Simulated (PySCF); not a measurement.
# Extrapolating along a basis family

System: ethylene glycol (C2H6O2), singlet, geometry from GFN2-xTB. Level: PySCF with DF-HF/cc-pVDZ. Sums are taken with unrounded values, so a last digit can differ.

The PySCF input:
```python
from pyscf import gto, scf

mol = gto.M(
    atom='''
O     1.38480944   -0.51703396    0.01925038
C     0.63593471    0.66257732   -0.20411086
C    -0.80962484    0.23953553   -0.46911940
O    -1.37689539   -0.38967378    0.64803598
H     2.30086070   -0.28391734    0.19614369
H     0.67004895    1.31206457    0.68083693
H     1.02225299    1.21537918   -1.07037932
H    -1.42241621    1.11769774   -0.68142625
H    -0.82464553   -0.43123556   -1.33973580
H    -0.76727251   -1.08900366    0.91565150
''',
    basis='cc-pvdz',
    verbose=4,
    max_memory=1800,
)

mf = scf.RHF(mol)
mf = mf.density_fit(auxbasis='def2-universal-jkfit')
mf.kernel()
```

The same job in three bases:

| basis | X | SCF energy (Eh) |
|---|---|---|
| cc-pVDZ | 2 | -228.952046 |
| cc-pVTZ | 3 | -229.026808 |
| cc-pVQZ | 4 | -229.044852 |

Task: Estimate the basis-set limit.

Result: For E(X) = E∞ + A exp(-bX) three points give E∞ = E3 - (E3 - E2)²/(E1 + E3 - 2 E2) = -229.044852 - (-0.018044)²/(0.056717) = -229.05059 Eh, so the largest basis still lies 5.7 mEh above this estimate. The second step gains 0.24 of the first. The exponential form is used since the steps shrink steadily here. These limits are estimates from the fitted forms, not computed values.
